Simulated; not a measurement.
CH7GaMgSi: where a starting geometry ends

The starting geometry of this gas-phase singlet was optimised with GFN2-xTB.

```csv
atom,x (Å),y (Å),z (Å)
C,-0.5924,-1.8064,1.9691
Ga,-0.7303,-2.7859,-3.1852
Mg,-1.0303,-2.2102,-0.0398
Si,1.2578,-2.0508,2.0449
H,1.6262,-3.4325,1.6292
H,1.9596,-1.0940,1.1524
H,1.8222,-1.8557,3.3967
H,-0.8589,-0.7896,2.2605
H,-1.1001,-2.4903,2.6497
H,-1.2235,-3.7924,-1.1027
H,-0.6558,-1.0093,-1.7838
```

Q: Predict what it relaxes into with PBE0-D3(BJ)/def2-SVP.

A: New bonds form, giving a structure with H10 bridging Mg3 and Ga2, H11 bridging Mg3 and Ga2, given below by its coordinates. Distances that change by over a tenth: Mg3–H11 (2.15 → 1.89 Å). Contacts that close: Ga2–H10 (2.36 → 1.87 Å), Ga2–H11 (2.26 → 1.87 Å).

The energy falls by 0.69 eV over 13 steps:

| step | E − E(last) (eV) |
| --- | --- |
| 1 | 0.694 |
| 2 | 0.182 |
| 4 | 0.035 |
| 5 | 0.027 |
| 6 | 0.016 |
| 8 | 0.002 |
| 9 | 0.000 |
| 10 | 0.000 |
| 12 | 0.000 |
| 13 | 0.000 |

Final geometry (Å):

```json
{"atom": "C", "x (Å)": "-0.4345", "y (Å)": "-1.8540", "z (Å)": "1.7853"}
{"atom": "Ga", "x (Å)": "-1.3579", "y (Å)": "-2.6953", "z (Å)": "-3.0574"}
{"atom": "Mg", "x (Å)": "-0.8120", "y (Å)": "-2.2093", "z (Å)": "-0.2477"}
{"atom": "Si", "x (Å)": "1.3532", "y (Å)": "-2.0201", "z (Å)": "2.2672"}
{"atom": "H", "x (Å)": "1.8636", "y (Å)": "-3.3977", "z (Å)": "1.9508"}
{"atom": "H", "x (Å)": "2.2065", "y (Å)": "-1.0637", "z (Å)": "1.4828"}
{"atom": "H", "x (Å)": "1.6560", "y (Å)": "-1.7740", "z (Å)": "3.7179"}
{"atom": "H", "x (Å)": "-0.7822", "y (Å)": "-0.8352", "z (Å)": "2.0371"}
{"atom": "H", "x (Å)": "-1.0372", "y (Å)": "-2.5598", "z (Å)": "2.3858"}
{"atom": "H", "x (Å)": "-1.3105", "y (Å)": "-3.6044", "z (Å)": "-1.4236"}
{"atom": "H", "x (Å)": "-0.8704", "y (Å)": "-1.3037", "z (Å)": "-1.9073"}
```

Frequencies at the end are all real (lowest 18 cm⁻¹). Run with an electronic-structure code, 40 s on 2 threads of Arm Neoverse V1 (shared host).
